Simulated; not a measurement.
All-electron atom: Pa II in [Rn] 5f2 7s1.5 7p0.5 (fractional occupations, a model configuration).

Calculated with a radial shooting solver on a logarithmic mesh with Libxc functionals: scalar-relativistic Kohn-Sham, r2SCAN, spin-polarised, spherical densities, finite nucleus; open shells are filled with parallel spins first (spin-orbit coupling, left out, can overturn this in heavy ions); meta-GGA in the generalised Kohn-Sham scheme; Fermi nuclear charge, rms radius 5.6995 fm.

Energy parts (Ry):
| part | energy |
|---|---|
| total | -54387.1214 |
| kinetic | 63603.6907 |
| electron-nucleus | -137302.0179 |
| Hartree | 20236.6838 |
| exchange-correlation | -925.4780 |

Orbitals (lengths in bohr, moments of r in powers of bohr; <r^-3> diverges for s and p1/2; r(max) is where P^2 peaks):
| orbital | occ. | eigenvalue (Ry) | <r> | <r^-3> | <r^2> | r(max) |
|---|---|---|---|---|---|---|
| 1s up | 1 | -8307.205 | 0.01388 | - | 0.0002702 | 0.008288 |
| 1s down | 1 | -8307.204 | 0.01388 | - | 0.0002702 | 0.008288 |
| 2s up | 1 | -1549.926 | 0.05826 | - | 0.004040 | 0.04911 |
| 2s down | 1 | -1549.927 | 0.05826 | - | 0.004040 | 0.04911 |
| 2p up | 3 | -1293.081 | 0.05413 | 45370 | 0.003592 | 0.04184 |
| 2p down | 3 | -1293.081 | 0.05413 | 45370 | 0.003592 | 0.04184 |
| 3s up | 1 | -391.3366 | 0.1502 | - | 0.02584 | 0.1388 |
| 3s down | 1 | -391.3201 | 0.1502 | - | 0.02584 | 0.1388 |
| 3p up | 3 | -319.5613 | 0.1542 | 10980 | 0.02761 | 0.1413 |
| 3p down | 3 | -319.5443 | 0.1542 | 10980 | 0.02761 | 0.1413 |
| 3d up | 5 | -255.9125 | 0.1403 | 1229 | 0.02300 | 0.1156 |
| 3d down | 5 | -255.8997 | 0.1403 | 1229 | 0.02300 | 0.1156 |
| 4s up | 1 | -100.0311 | 0.3258 | - | 0.1197 | 0.3096 |
| 4s down | 1 | -100.0221 | 0.3259 | - | 0.1197 | 0.3096 |
| 4p up | 3 | -76.48453 | 0.3502 | 2867 | 0.1392 | 0.3301 |
| 4p down | 3 | -76.47800 | 0.3502 | 2866 | 0.1392 | 0.3301 |
| 4d up | 5 | -52.24598 | 0.3640 | 292.0 | 0.1525 | 0.3335 |
| 4d down | 5 | -52.23833 | 0.3641 | 291.9 | 0.1525 | 0.3335 |
| 4f up | 7 | -26.46729 | 0.3624 | 64.63 | 0.1540 | 0.2914 |
| 4f down | 7 | -26.45252 | 0.3623 | 64.62 | 0.1540 | 0.2915 |
| 5s up | 1 | -22.56759 | 0.6845 | - | 0.5234 | 0.6477 |
| 5s down | 1 | -22.51755 | 0.6836 | - | 0.5220 | 0.6471 |
| 5p up | 3 | -15.37164 | 0.7695 | 656.8 | 0.6643 | 0.7183 |
| 5p down | 3 | -15.29913 | 0.7681 | 660.5 | 0.6619 | 0.7175 |
| 5d up | 5 | -7.60590 | 0.9083 | 54.26 | 0.9375 | 0.8150 |
| 5d down | 5 | -7.50649 | 0.9062 | 54.71 | 0.9337 | 0.8137 |
| 5f up | 2 | -0.77090 | 1.533 | 4.873 | 2.922 | 1.110 |
| 5f down | 0 | -0.65506 | 1.551 | 4.836 | 3.006 | 1.107 |
| 6s up | 1 | -4.06611 | 1.510 | - | 2.545 | 1.388 |
| 6s down | 1 | -3.96495 | 1.520 | - | 2.582 | 1.391 |
| 6p up | 3 | -2.30708 | 1.840 | 109.2 | 3.806 | 1.646 |
| 6p down | 3 | -2.23029 | 1.851 | 106.4 | 3.848 | 1.653 |
| 7s up | 1 | -0.77648 | 3.808 | - | 16.16 | 3.417 |
| 7s down | 0.5 | -0.68513 | 3.855 | - | 16.59 | 3.480 |
| 7p up | 0.5 | -0.46539 | 4.765 | 13.80 | 25.27 | 4.305 |
| 7p down | 0 | -0.37687 | 4.725 | 13.50 | 24.71 | 4.326 |

The highest occupied level is 7p up at -6.332 eV. The configuration is held as typed, so some empty levels lie below it. The electron density at the nucleus is 6.295e+06 e/bohr^3 (large components only). Spin moment in Bohr magnetons: 3. The density falls to 0.001 e/bohr^3 at r = 5.21 bohr. Summed over all electrons, <r^2> = 90.63 bohr^2, which gives a Langevin (diamagnetic) susceptibility term of -71.8 x 10^-6 cm^3/mol.

Timing: the calculation behind this took 0.46 s of wall time on one thread (processor not recorded).
